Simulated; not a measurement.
All-electron atom: the mendelevium ion Md2+ in [Rn] 5f12.5 7s0.5 (fractional occupations, a model configuration). All-electron calculation, scalar-relativistic Kohn-Sham, LDA (Slater exchange, Perdew-Wang correlation), spin-polarised, spherical densities, finite nucleus; open shells are filled with parallel spins first (spin-orbit coupling, left out, can overturn this in heavy ions); Fermi nuclear charge, rms radius 5.89 fm (estimated from 0.836 A^(1/3) + 0.57 fm). Program: a radial shooting solver on a logarithmic mesh with Libxc functionals.

Local quantities along the radius. ELF = 1/(1 + alpha^2) is the electron localisation function; alpha = (tau - tau_W)/tau_unif compares the Pauli kinetic energy density with that of the uniform gas (summed over spins); r v_xc is r times the local exchange-correlation potential of spin up (hartree bohr); -r V(r) is the screened charge that the Kohn-Sham potential of spin up presents (atomic units). tau is taken from the large components.

r (bohr)	ELF	alpha	r v_xc	-r V(r)
0.0005839	1.000	0.01486	-0.09467	100.6
0.0007977	1.000	0.01725	-0.1195	100.4
0.00109	1.000	0.02069	-0.1498	100.2
0.001489	0.999	0.02590	-0.1864	99.86
0.00205	0.999	0.03452	-0.2306	99.43
0.002801	0.998	0.04909	-0.2798	98.86
0.003827	0.994	0.07655	-0.3331	98.10
0.005228	0.982	0.1339	-0.3868	97.09
0.007199	0.931	0.2718	-0.4369	95.74
0.009835	0.737	0.5969	-0.4767	94.04
0.01344	0.419	1.178	-0.5147	91.85
0.01836	0.352	1.358	-0.5798	89.08
0.02508	0.580	0.8508	-0.6926	85.61
0.03454	0.748	0.5810	-0.8168	81.21
0.04718	0.607	0.8040	-0.8851	76.03
0.06446	0.350	1.361	-0.9358	69.91
0.08806	0.568	0.8716	-1.093	62.87
0.1213	0.675	0.6938	-1.221	54.83
0.1657	0.338	1.399	-1.214	46.45
0.2263	0.576	0.8581	-1.388	37.85
0.3092	0.678	0.6887	-1.475	29.64
0.4258	0.300	1.529	-1.307	22.20
0.5817	0.586	0.8403	-1.402	15.87
0.7947	0.560	0.8861	-1.435	10.61
1.086	0.454	1.097	-1.340	6.870
1.495	0.520	0.9608	-1.213	4.547
2.043	0.348	1.369	-0.9837	3.377
2.791	0.101	2.977	-0.7235	2.819
3.812	0.105	2.925	-0.5202	2.537
5.25	0.232	1.820	-0.3174	2.319
7.172	0.149	2.388	-0.1358	2.136

On this mesh the ELF has minima near r = 0.016, 0.064, 0.17, 0.43, 1.1, 3.3 bohr, which separate the shells, and maxima near 0.035 (0.75), 0.10 (0.69), 0.27 (0.70), 0.68 (0.64), 1.5 (0.52), 5.2 (0.23).

Cost: the calculation behind this took 0.34 s of wall time on one thread (processor not recorded).
